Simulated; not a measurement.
**Nudged elastic band run: Ag12H2N**

Input:

```yaml
crystal:
  lattice:
    - [5.784133, 0.0, 0.0]
    - [2.892067, 5.009207, 0.0]
    - [0.0, 0.0, 16.722725]
  atoms:
    - { symbol: Ag, position: [0.1666667, 0.1666667, 0.0597989] }
    - { symbol: Ag, position: [0.6666667, 0.1666667, 0.0597989] }
    - { symbol: Ag, position: [0.1666667, 0.6666667, 0.0597989] }
    - { symbol: Ag, position: [0.6666667, 0.6666667, 0.0597989] }
    - { symbol: Ag, position: [-0.16955886, 0.33912978, 0.21254269] }
    - { symbol: Ag, position: [0.33151687, 0.33700058, 0.2051745] }
    - { symbol: Ag, position: [-0.1625645, 0.8292009, 0.2042085] }
    - { symbol: Ag, position: [0.33336777, 0.82923696, 0.20420547] }
    - { symbol: Ag, position: [0.00355832, -0.00704366, 0.34489948] }
    - { symbol: Ag, position: [0.50764423, -0.01526755, 0.34147253] }
    - { symbol: Ag, position: [-0.00100515, 0.4894322, 0.35836675] }
    - { symbol: Ag, position: [0.5116654, 0.48937682, 0.35837819] }
    - { symbol: "N", position: [0.25100229, 0.49802749, 0.45691385] }
    - { symbol: H, position: [0.16880913, 0.66243353, 0.49295133] }
    - { symbol: H, position: [0.33277269, 0.33443202, 0.49328805] }
basis:
  ecutwfc: 420.0
kpoints:
  mp_grid: { grid: [3, 3, 1] }
hamiltonian:
  xc: pbe
scf:
  occupations: { method: gaussian, width: 0.15 }
  lower_state_search: "off"
neb:
  images: 5
  f_tol: 0.03
  initial_path: idpp
  max_iterations: 63
  constraints: [{ sites: [0, 1, 2, 3] }]
  final_atoms:
    - { symbol: Ag, position: [0.16666668, 0.16666665, 0.05979887] }
    - { symbol: Ag, position: [0.66666672, 0.16666665, 0.05979887] }
    - { symbol: Ag, position: [0.16666668, 0.6666666, 0.05979887] }
    - { symbol: Ag, position: [0.66666672, 0.6666666, 0.05979887] }
    - { symbol: Ag, position: [-0.16553556, 0.3315809, 0.21007773] }
    - { symbol: Ag, position: [0.33270763, 0.33506819, 0.2069995] }
    - { symbol: Ag, position: [-0.16423685, 0.83222895, 0.2108518] }
    - { symbol: Ag, position: [0.33241395, 0.83220542, 0.21089284] }
    - { symbol: Ag, position: [-0.01361162, 0.02826155, 0.41525] }
    - { symbol: Ag, position: [0.50259941, -0.00448138, 0.3488305] }
    - { symbol: Ag, position: [-0.00043457, 0.48762886, 0.35134177] }
    - { symbol: Ag, position: [0.51387122, 0.48744352, 0.35137146] }
    - { symbol: "N", position: [0.18838485, 0.62426652, 0.43403657] }
    - { symbol: H, position: [0.81522589, 0.3709417, 0.41990968] }
    - { symbol: H, position: [0.22762431, 0.54555592, 0.4904191] }
  order_check: true
```

Command:

```bash
$ dft run input.yaml --threads 4 --pin off --max-ram 10240MiB --backend cpu --events-out ev --progress --plain --runs-dir out
```

Output, in part (warnings, iteration lines):

```
NEB end point (image 0): max|allowed force component| = 6.169e-3 eV/Å (the criterion of neb.relax_end_points is 1.000e-2)
NEB iter   1: max|band force component| = 3.477e0 eV/Å  barrier→ = 3.6780 eV  barrier← = 1.9459 eV  Δτ_max = 0.2000 Å  (68 SCF iters)
NEB iter   2: max|band force component| = 3.740e0 eV/Å  barrier→ = 2.8120 eV  barrier← = 1.0799 eV  Δτ_max = 0.2000 Å  (49 SCF iters)
NEB iter   3: max|band force component| = 8.682e0 eV/Å  barrier→ = 2.6509 eV  barrier← = 0.9188 eV  Δτ_max = 0.1034 Å  (47 SCF iters)
NEB iter   4: max|band force component| = 2.165e0 eV/Å  barrier→ = 2.5180 eV  barrier← = 0.7859 eV  Δτ_max = 0.2000 Å  (45 SCF iters)
NEB iter   5: max|band force component| = 1.009e0 eV/Å  barrier→ = 2.4670 eV  barrier← = 0.7349 eV  Δτ_max = 0.2000 Å  (46 SCF iters)
NEB iter   6: max|band force component| = 7.788e-1 eV/Å  barrier→ = 2.4234 eV  barrier← = 0.6914 eV  Δτ_max = 0.2000 Å  (45 SCF iters)
NEB iter   7: max|band force component| = 7.259e-1 eV/Å  barrier→ = 2.4078 eV  barrier← = 0.6758 eV  Δτ_max = 0.2000 Å  (44 SCF iters)
NEB iter   8: max|band force component| = 5.458e-1 eV/Å  barrier→ = 2.3604 eV  barrier← = 0.6284 eV  Δτ_max = 0.2000 Å  (46 SCF iters)
[... lines left out ...]
```

The run converged. The profile has 2 maxima (images 1, 4) with wells between them (image 2): this band takes more than one step, which may be the mechanism or a detour left from its start path. Neighbouring images differ by up to 2.2 eV, so the band resolves the path poorly. By the program's own check the climbing image is of a kind that is not told: the force calls were inconclusive, a negative curvature could not be distinguished from the path's own, the only one lies far off the path, or fixed occupations may fill a level only in part (lowest curvatures found: -3.39 and 0.07 eV/Å²). Limits of this set-up: coarse k mesh, thin slab, slab without dipole correction, odd electron count without spin, a typed lattice constant that wasn't relaxed here.

Final band (atoms are numbered from 1 in the order of the input):

```tsv
image	path coordinate (Å)	energy (eV)	Ag5–Ag9 (Å)	Ag7–Ag9 (Å)	Ag8–Ag9 (Å)
0	0.00	0.00	2.81	2.88	2.87
1	1.33	0.08	2.75	2.90	2.89
2	2.66	0.04	2.94	3.05	3.07
3	3.99	0.08	2.91	2.99	3.02
4	5.32	2.33	2.78	2.90	2.94
5	6.88	1.91	2.82	2.95	2.99
6	8.43	1.73	3.75	3.84	3.83
```

The run took 36 min on 4 threads of Intel(R) Xeon(R) Platinum 8488C (Sapphire Rapids) (shared host), peak memory 2.7 GiB.
